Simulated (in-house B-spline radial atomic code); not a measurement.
# Bh V (Bh4+): [Rn] 5f14 6d3

Method: Dirac-Kohn-Sham OLYP, spherical fractional occupations, Fermi nucleus of rms radius 5.97332 fm. Calculated with an all-electron radial atomic-structure program (B-spline basis).

Z_r = [3n² - l(l+1)]/(2<r>); Z_e = n√(-2ε); the last column is Slater's effective charge. Values are occupation-weighted means over j. An effective charge above Z reflects the relativistic contraction of the inner shells.

| shell | electrons | ε (eV) | <r> (bohr) | Z_r | Z_e | Slater |
| --- | --- | --- | --- | --- | --- | --- |
| 1s | 2 | -169270 | 0.0107 | 140.17 | 111.54 | 106.70 |
| 2s | 2 | -33685 | 0.04394 | 136.54 | 99.51 | 102.85 |
| 2p | 6 | -27153 | 0.04288 | 116.60 | 89.35 | 102.85 |
| 3s | 2 | -8934.2 | 0.1157 | 116.66 | 76.88 | 95.75 |
| 3p | 6 | -7144.4 | 0.1223 | 102.23 | 68.75 | 95.75 |
| 3d | 10 | -5550 | 0.1145 | 91.68 | 60.59 | 85.85 |
| 4s | 2 | -2509 | 0.2486 | 96.53 | 54.32 | 79.25 |
| 4p | 6 | -1917.7 | 0.2721 | 84.53 | 47.49 | 79.25 |
| 4d | 10 | -1334.1 | 0.2847 | 73.76 | 39.61 | 67.85 |
| 4f | 14 | -833.33 | 0.2724 | 66.09 | 31.30 | 56.45 |
| 5s | 2 | -646.63 | 0.497 | 75.46 | 34.47 | 49.35 |
| 5p | 6 | -449.35 | 0.5636 | 64.77 | 28.73 | 49.35 |
| 5d | 10 | -246.94 | 0.6499 | 53.08 | 21.30 | 35.85 |
| 6s | 2 | -138.88 | 1.051 | 51.39 | 19.17 | 17.35 |
| 6p | 6 | -88.482 | 1.29 | 41.09 | 15.30 | 17.35 |
| 5f | 14 | -77.973 | 0.8279 | 38.05 | 11.97 | 24.45 |
| 6d | 3 | -42.043 | 1.819 | 28.04 | 10.55 | 6.30 |

The least bound orbital is 6d5/2 at -41.07 eV, and it is also the most diffuse (<r> = 1.855 bohr).

Spin-orbit splittings of the orbital energies (j = l + 1/2 above j = l - 1/2 when positive): 2p 8388 eV, 3p 2007 eV, 3d 362.7 eV, 4p 561.5 eV, 4d 95.05 eV, 4f 27.43 eV, 5p 154.7 eV, 5d 22.43 eV, 6p 28.6 eV, 5f 4.133 eV, 6d 2.44 eV.

For the 1s electron the small component carries 18.3 % of the norm, the zero-frequency Breit interaction raises the level by 883.6 eV, self-energy by 673.3 eV, and vacuum polarisation lowers it by 216.1 eV.

Run time: the run behind this needed 2.7 s (wall time) on one thread (processor not recorded).
